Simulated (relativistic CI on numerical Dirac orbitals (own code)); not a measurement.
## Line list: Electric-dipole lines, Db⁴⁷⁺

Calculated at this level of theory: Dirac-Coulomb-Breit CI, separate exchange-only KLI orbitals for each configuration, a model potential for QED, unscaled Slater integrals (own radial code, finite nucleus).

Configurations in the expansion (outside the closed core [Ar] 3d10): 4s²4p⁶4d¹⁰4f¹², 4s²4p⁶4d⁹4f¹³, 4s²4p⁶4d¹⁰4f¹¹5s, 4s²4p⁶4d⁸4f¹⁴, 4s²4p⁶4d¹⁰4f¹⁰5s², 4s²4p⁶4d¹⁰4f¹¹5p, 4s²4p⁵4d¹⁰4f¹³, 4s²4p⁶4d¹⁰4f¹⁰5s5p, 4s²4p⁶4d¹⁰4f¹¹5d, 4s²4p⁶4d⁹4f¹²5s, 4s²4p⁶4d¹⁰4f¹⁰5p², 4s²4p⁶4d¹⁰4f¹⁰5s5d, 4s²4p⁶4d⁹4f¹¹5s², 4s²4p⁴4d¹⁰4f¹⁴, 4s4p⁶4d¹⁰4f¹³, 4s²4p⁶4d⁸4f¹³5s, 4s²4p⁶4d¹⁰4f¹¹5f, 4s²4p⁶4d⁹4f¹²5p, 4s²4p⁵4d⁹4f¹⁴, 4s²4p⁶4d¹⁰4f¹¹6s, 4s²4p⁶4d¹⁰4f¹¹5g, 4s²4p⁶4d¹⁰4f¹¹6p, 4s²4p⁶4d⁸4f¹³5d, 4s²4p⁵4d¹⁰4f¹²5s, 4p⁶4d¹⁰4f¹⁴, 4s²4p⁶4d¹⁰4f¹¹6d, 4s4p⁶4d⁹4f¹⁴, 4s²4p⁶4d¹⁰4f¹¹7s, 4s²4p⁴4d¹⁰4f¹³5s, 4s4p⁶4d¹⁰4f¹²5s, 4s4p⁵4d¹⁰4f¹⁴, 4s4p⁵4d¹⁰4f¹³5s, 4p⁶4d¹⁰4f¹³5s, 4s4p⁶4d¹⁰4f¹²6s, 4p⁶4d¹⁰4f¹³5p. Levels of other configurations are missing.

```tsv
λ vac (Å)	Lower	Upper	A (s⁻¹)	E lower (Ry)	E upper (Ry)
23.091	4s²4p⁶4d¹⁰4f¹² ³H4 [11]	4s²4p⁶4d⁹4f¹³ ³G°3 [196]	7.04e+12	3.8965	43.3610
23.364	4s²4p⁶4d¹⁰4f¹² ¹I6 [9]	4s²4p⁶4d⁹4f¹³ ¹H°5 [193]	6.55e+12	2.6983	41.7015
23.464	4s²4p⁶4d¹⁰4f¹² ³H5 [5]	4s²4p⁶4d⁹4f¹³ ³G°4 [185]	3.95e+12	1.8712	40.7073
26.346	4s²4p⁶4d¹⁰4f¹² ³H6 [1]	4s²4p⁶4d⁹4f¹³ ³G°5 [104]	5.18e+12	0.0000	34.5882
26.405	4s²4p⁶4d¹⁰4f¹² ³F4 [2]	4s²4p⁶4d⁹4f¹³ ³D°3 [105]	3.54e+12	0.1372	34.6479
26.889	4s²4p⁶4d¹⁰4f¹² ³H5 [5]	4s²4p⁶4d⁹4f¹³ ³G°4 [114]	2.19e+12	1.8712	35.7611
27.305	4s²4p⁶4d¹⁰4f¹² ¹D2 [3]	4s²4p⁶4d⁹4f¹³ ¹D°2 [99]	2.80e+12	0.6765	34.0507
27.417	4s²4p⁶4d¹⁰4f¹² ³F4 [2]	4s²4p⁶4d⁹4f¹³ ³F°4 [93]	2.02e+12	0.1372	33.3743
27.425	4s²4p⁶4d¹⁰4f¹² ³H6 [1]	4s²4p⁶4d⁹4f¹³ ³H°6 [90]	8.69e+11	0.0000	33.2275
42.298	4s²4p⁶4d¹⁰4f¹¹5s ⁵I°8 [14]	4s²4p⁶4d¹⁰4f¹¹5p ⁵I8 [200]	1.11e+12	26.7045	48.2485
42.331	4s²4p⁶4d¹⁰4f¹¹5s ³F°4 [24]	4s²4p⁶4d¹⁰4f¹¹5p ³G5 [218]	1.72e+12	28.1667	49.6939
42.352	4s²4p⁶4d¹⁰4f¹¹5s ³H°6 [18]	4s²4p⁶4d¹⁰4f¹¹5p ³I7 [208]	1.68e+12	27.2944	48.8112
42.531	4s²4p⁶4d¹⁰4f¹¹5s ³G°5 [16]	4s²4p⁶4d¹⁰4f¹¹5p ³H6 [203]	1.40e+12	27.1358	48.5618
42.534	4s²4p⁶4d¹⁰4f¹¹5s ⁵G°6 [30]	4s²4p⁶4d¹⁰4f¹¹5p ⁵H7 [231]	1.63e+12	29.0677	50.4923
42.581	4s²4p⁶4d¹⁰4f¹¹5s ⁵I°8 [14]	4s²4p⁶4d¹⁰4f¹¹5p ⁵K9 [198]	1.84e+12	26.7045	48.1053
42.598	4s²4p⁶4d¹⁰4f¹¹5s ⁵I°7 [26]	4s²4p⁶4d¹⁰4f¹¹5p ⁵K8 [222]	1.83e+12	28.5928	49.9850
42.668	4s²4p⁶4d¹⁰4f¹¹5s ³I°7 [15]	4s²4p⁶4d¹⁰4f¹¹5p ³I7 [201]	1.14e+12	26.8972	48.2544
42.718	4s²4p⁶4d¹⁰4f¹¹5s ³K°8 [35]	4s²4p⁶4d¹⁰4f¹¹5p ³L9 [233]	1.82e+12	29.1759	50.5082
42.739	4s²4p⁶4d¹⁰4f¹¹5s ³I°7 [15]	4s²4p⁶4d¹⁰4f¹¹5p ³H6 [199]	1.59e+12	26.8972	48.2189
42.878	4s²4p⁶4d¹⁰4f¹¹5s ³L°9 [48]	4s²4p⁶4d¹⁰4f¹¹5p ³M10 [256]	1.81e+12	29.7420	50.9946
```

Terms are leading LS components. Brackets give the number of a level in order of energy, since labels repeat. The list gives strong lines, with weight on those to low levels, without lines whose two gauges differ by over a factor of 2.5, among the lowest 400 of 9972 levels, so that lines to higher ones, which can be the strongest, are missing. Levels whose partners in the same complex of configurations lie outside the list can be far off, and so can their lines. Rates are taken at the computed energies, electric ones in the length gauge.

At this charge energies of transitions that change n are usually good to better than 1 %, and those within a shell (Δn = 0) to a few per cent.

LS names give the leading component of a level, which can be under half, so a name can repeat, a term be missing and a line seem to break the LS rules.

Run time: the run behind this took 22 s of wall time on one thread (processor not recorded).
